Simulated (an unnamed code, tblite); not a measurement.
Cost and result up the ladder for [W(C7H7)(CO)3]+ (C10H7O3W⁺) (21 atoms). The state is a singlet with charge 1. Geometry: r2SCAN-D4/def2-SVP.

```
atom   x (Å)   y (Å)   z (Å)
  W1   0.487  -0.417   0.091
  C2   0.256   1.819  -0.674
  C3  -0.277   0.984  -1.674
  C4  -1.198  -0.099  -1.521
  C5  -1.850  -0.566  -0.357
  C6  -1.658  -0.115   0.977
  C7  -0.877   0.971   1.468
  C8  -0.005   1.802   0.734
  H9   1.031   2.520  -1.000
 H10   0.135   1.117  -2.679
 H11  -1.386  -0.681  -2.429
 H12  -2.477  -1.453  -0.478
 H13  -2.159  -0.712   1.747
 H14  -0.863   1.097   2.554
 H15   0.602   2.491   1.329
 C16   2.413  -0.013   0.621
 O17   3.492   0.225   0.920
 C18   1.290  -1.737  -1.236
 O19   1.733  -2.477  -1.989
 C20   0.622  -1.948   1.422
 O21   0.689  -2.809   2.175
```

The unnamed code on 4 threads of Arm Neoverse V2 on a shared host; xTB runs through tblite. Times are rough, summed over both states, and most runs start from the orbitals of an earlier one. PBE0-D4/def2-SVP serves as the yardstick here, not as an exact answer. The other state is a triplet at its own geometry.

In the def2 sets W takes a core potential; there is no spin–orbit coupling. The xTB rows come from tblite.

Run but left out: HF/def2-SVP, MP2/def2-SVP (triplet: ⟨S²⟩ 2.36, where a pure state has 2.00).

xTB has no spin-polarisation term.

```tsv
level	functions	wall time
GFN1-xTB	75	-
GFN2-xTB	68	-
PBE-D4/def2-SVP	249	18 s
PBE0-D4/def2-SVP	249	30 s
```

**Question.** Estimate what each level gives for the triplet − singlet (eV).

**Answer.** 
```json
{"level": "GFN1-xTB", "triplet − singlet (eV)": "1.85", "difference from PBE0-D4/def2-SVP (eV)": "-0.06"}
{"level": "GFN2-xTB", "triplet − singlet (eV)": "1.69", "difference from PBE0-D4/def2-SVP (eV)": "-0.23"}
{"level": "PBE-D4/def2-SVP", "triplet − singlet (eV)": "1.95", "difference from PBE0-D4/def2-SVP (eV)": "0.04"}
{"level": "PBE0-D4/def2-SVP", "triplet − singlet (eV)": "1.91", "difference from PBE0-D4/def2-SVP (eV)": "0.00"}
```
